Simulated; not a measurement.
Basis sets compared for (Me2B-mu-H)2 (C4H14B2). The state is a singlet with charge 0. Geometry B3LYP-D4/def2-SVP. The program on 4 threads of Intel Xeon on a shared host; times are rough, and most runs start from earlier orbitals.

Cartesian coordinates in Å:
```
B 0.6223 -0.6702 -0.0805
B -0.6223 0.6702 0.0804
C 2.1593 -0.3792 0.2055
C 0.1756 -2.1355 -0.5074
C -0.1756 2.1355 0.5076
C -2.1593 0.3793 -0.2057
H -0.1306 -0.2341 0.9399
H 0.1307 0.2341 -0.9401
H 2.7612 -0.6211 -0.6881
H 2.5258 -1.0435 1.0076
H 2.3931 0.6553 0.4956
H 0.7085 -2.4396 -1.4254
H 0.4715 -2.8612 0.2703
H -0.9014 -2.2615 -0.6892
H -0.4738 2.8618 -0.2687
H -0.7067 2.4382 1.4271
H 0.9017 2.2620 0.6873
H -2.3930 -0.6550 -0.4967
H -2.5258 1.0442 -1.0074
H -2.7612 0.6204 0.6880
```

Binding counts from free atoms (B doublet, C triplet, H doublet) in the same basis, without a counterpoise term.

```csv
level,functions,energy (Eh),HOMO (eV),LUMO (eV),binding per atom (eV),wall time
PBE-D4/def2-SVP,154,-210.1093,-7.02,-0.73,4.03,1.6 s
PBE0-D4/def2-SVP,154,-210.1698,-8.45,0.24,4.01,1.9 s
```

Problem. Estimate the rows for PBE-D4/def2-TZVP (with forces), PBE0-D4/def2-TZVP.

Solution. 
| level | functions | energy (Eh) | HOMO (eV) | LUMO (eV) | binding per atom (eV) | wall time |
| --- | --- | --- | --- | --- | --- | --- |
| PBE-D4/def2-TZVP (with forces) | 270 | -210.3376 | -7.13 | -0.83 | 4.00 | 3.7 s |
| PBE0-D4/def2-TZVP | 270 | -210.3897 | -8.51 | 0.17 | 3.97 | 4.7 s |
